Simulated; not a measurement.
CH6BClSn (`C[BH][SnH2][Cl]`) at its PBE0-D4/def2-TZVP geometry, where that method's forces vanish. Charge 0, multiplicity 1. Sn: def2 effective core potential.

```xyz
10

C     0.5289   -0.2277    1.6385
B    -0.5497   -0.1918    0.5324
Sn   -0.0588    0.1829   -1.6359
Cl   -2.0662    0.6197   -2.7799
H     1.5612   -0.3909    1.3260
H     0.4872    0.7943    2.0583
H     0.2791   -0.8879    2.4734
H    -1.7076   -0.3021    0.8100
H     0.6159   -1.1519   -2.4659
H     0.9100    1.5554   -1.9570
```

(1) What forces (eV/Å) does B3LYP-D4/def2-TZVPP give on these atoms in the Gaussian-basis code of the program? (Estimate.)

Answers

(1) The program gave:
```
C1   0.031  0.026  0.057
B2  -0.185 -0.043  0.106
Sn3  0.212 -0.040  0.083
Cl4 -0.275  0.060 -0.156
H5  -0.050  0.000  0.024
H6   0.019 -0.036  0.000
H7   0.028  0.021 -0.035
H8   0.138  0.013 -0.035
H9   0.036 -0.049 -0.032
H10  0.046  0.048 -0.013
```

B3LYP here is the variant with VWN-RPA as its local correlation; programs differ in this.

Wall times of runs on this molecule (10 atoms): PBE0-D4/def2-TZVPP single point, 1.6 s; B3LYP-D4/def2-TZVPP single point, 2.4 s; PBE0-D4/def2-TZVP relaxation, 66 s; PBE0-D4/def2-TZVP vibrational analysis, 73 s. They ran on 4 threads of Intel Xeon 6975P-C. The hosts were shared, so the times are rough. The program was a development build.
